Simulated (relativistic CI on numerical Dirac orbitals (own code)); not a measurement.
**Line list: Electric-dipole lines, Ra²⁹⁺**

Computed by Dirac-Coulomb-Breit CI, orbitals from a KLI potential per configuration, QED by a radiative potential, unscaled Slater integrals (own radial code, finite nucleus).

CI space (outside the closed core [Ar] 3d10): 4s2 4p6 4d10 4f13, 4s2 4p6 4d10 4f12 5s, 4s2 4p6 4d10 4f11 5s2, 4s2 4p6 4d9 4f14, 4s2 4p6 4d10 4f12 5p, 4s2 4p6 4d10 4f11 5s 5p, 4s2 4p6 4d10 4f11 5p2, 4s2 4p6 4d10 4f12 5d, 4s2 4p6 4d10 4f11 5s 5d, 4s2 4p5 4d10 4f14, 4s2 4p6 4d9 4f12 5s2, 4s2 4p6 4d10 4f11 5p 5d, 4s2 4p6 4d9 4f13 5s, 4s2 4p6 4d10 4f12 5f, 4s2 4p6 4d9 4f12 5s 5p, 4s2 4p6 4d10 4f12 6s, 4s2 4p6 4d10 4f11 5d2, 4s 4p6 4d10 4f14, 4s2 4p6 4d9 4f13 5p, 4s2 4p6 4d10 4f12 6p, 4s2 4p6 4d8 4f14 5s, 4s2 4p6 4d9 4f12 5p2, 4s2 4p6 4d10 4f12 5g, 4s2 4p6 4d10 4f12 6d, 4s2 4p6 4d8 4f14 5p, 4s2 4p5 4d10 4f12 5s2, 4s2 4p6 4d8 4f13 5s2, 4s2 4p6 4d9 4f13 5d, 4s2 4p6 4d10 4f12 7s, 4s2 4p6 4d8 4f14 5d, 4s2 4p5 4d10 4f13 5s, 4s2 4p5 4d9 4f14 5s, 4s2 4p6 4d9 4f13 6s. Levels of other configurations are missing.

| λ vac (nm) | Lower | Upper | A (s⁻¹) | E lower (eV) | E upper (eV) |
| --- | --- | --- | --- | --- | --- |
| 3.5243 | 4s2 4p6 4d10 4f13 2F°_7/2 [1] | 4s2 4p6 4d10 4f12 5d 2G_9/2 [338] | 8.95e+11 | 0.000 | 351.799 |
| 3.5444 | 4s2 4p6 4d10 4f13 2F°_5/2 [2] | 4s2 4p6 4d9 4f14 2D_3/2 [373] | 2.96e+12 | 8.509 | 358.316 |
| 3.8061 | 4s2 4p6 4d10 4f13 2F°_7/2 [1] | 4s2 4p6 4d9 4f14 2D_5/2 [201] | 2.33e+12 | 0.000 | 325.750 |
| 8.0832 | 4s2 4p6 4d10 4f12 5p 4I°_11/2 [33] | 4s2 4p6 4d10 4f12 5d 4K_13/2 [299] | 5.64e+11 | 190.307 | 343.693 |
| 8.0939 | 4s2 4p6 4d10 4f12 5p 2I°_13/2 [28] | 4s2 4p6 4d10 4f12 5d 2K_15/2 [258] | 4.19e+11 | 182.589 | 335.771 |
| 8.1341 | 4s2 4p6 4d10 4f12 5p 2K°_13/2 [42] | 4s2 4p6 4d10 4f12 5d 2L_15/2 [333] | 5.72e+11 | 198.587 | 351.012 |
| 10.272 | 4s2 4p6 4d10 4f12 5s 4H_13/2 [3] | 4s2 4p6 4d10 4f12 5p 4H°_13/2 [55] | 1.65e+11 | 120.326 | 241.026 |
| 10.310 | 4s2 4p6 4d10 4f12 5s 4F_9/2 [5] | 4s2 4p6 4d10 4f12 5p 2H°_11/2 [58] | 1.45e+11 | 122.048 | 242.305 |
| 10.338 | 4s2 4p6 4d10 4f12 5s 2D_5/2 [8] | 4s2 4p6 4d10 4f12 5p 2F°_7/2 [63] | 2.00e+11 | 127.178 | 247.109 |
| 10.396 | 4s2 4p6 4d10 4f12 5s 2H_11/2 [4] | 4s2 4p6 4d10 4f12 5p 4H°_13/2 [55] | 9.22e+10 | 121.764 | 241.026 |
| 10.430 | 4s2 4p6 4d10 4f12 5s 4F_9/2 [5] | 4s2 4p6 4d10 4f12 5p 2G°_9/2 [54] | 1.33e+11 | 122.048 | 240.915 |
| 10.443 | 4s2 4p6 4d10 4f12 5s 2G_7/2 [6] | 4s2 4p6 4d10 4f12 5p 2F°_5/2 [57] | 2.27e+11 | 122.936 | 241.659 |
| 10.463 | 4s2 4p6 4d10 4f12 5s 2G_9/2 [12] | 4s2 4p6 4d10 4f12 5p 2I°_11/2 [68] | 1.68e+11 | 130.842 | 249.345 |
| 10.516 | 4s2 4p6 4d10 4f12 5s 4H_13/2 [3] | 4s2 4p6 4d10 4f12 5p 4I°_15/2 [51] | 2.49e+11 | 120.326 | 238.230 |
| 10.532 | 4s2 4p6 4d10 4f12 5s 4H_11/2 [10] | 4s2 4p6 4d10 4f12 5p 4I°_13/2 [62] | 2.43e+11 | 129.122 | 246.841 |
| 10.537 | 4s2 4p6 4d10 4f12 5s 2H_11/2 [4] | 4s2 4p6 4d10 4f12 5p 4G°_11/2 [53] | 1.05e+11 | 121.764 | 239.432 |
| 10.543 | 4s2 4p6 4d10 4f12 5s 2H_11/2 [4] | 4s2 4p6 4d10 4f12 5p 2G°_9/2 [52] | 2.13e+11 | 121.764 | 239.365 |
| 10.562 | 4s2 4p6 4d10 4f12 5s 4F_9/2 [5] | 4s2 4p6 4d10 4f12 5p 4G°_11/2 [53] | 1.07e+11 | 122.048 | 239.432 |
| 10.605 | 4s2 4p6 4d10 4f12 5s 2I_13/2 [18] | 4s2 4p6 4d10 4f12 5p 2K°_15/2 [80] | 2.43e+11 | 137.439 | 254.350 |
| 20.230 | 4s2 4p6 4d10 4f12 5s 4H_13/2 [3] | 4s2 4p6 4d10 4f12 5p 4G°_11/2 [27] | 2.51e+10 | 120.326 | 181.614 |

Terms are leading LS components. Brackets give the number of a level in order of energy, since labels repeat. The list gives strong lines, with weight on those to low levels, without lines whose two gauges differ by over a factor of 2.5, among the lowest 400 of 9996 levels, so that lines to higher ones, which can be the strongest, are missing. Levels whose partners in the same complex of configurations lie outside the list can be far off, and so can their lines. Rates are taken at the computed energies, electric ones in the length gauge.

At this charge energies of transitions that change n are usually good to better than 1 %, and those within a shell (Δn = 0) to a few per cent.

Task: From the table, what is the radiative lifetime of 4s2 4p6 4d10 4f12 5p 4H°_13/2?

Result: The listed rates from this level add up to about 2.57e+11 s⁻¹, 99 % of its decay; with all channels τ = 3.85e-12 s.

LS names give the leading component of a level, which can be under half, so a name can repeat, a term be missing and a line seem to break the LS rules.

The run behind this needed 22 s (wall time) on one thread (processor not recorded).
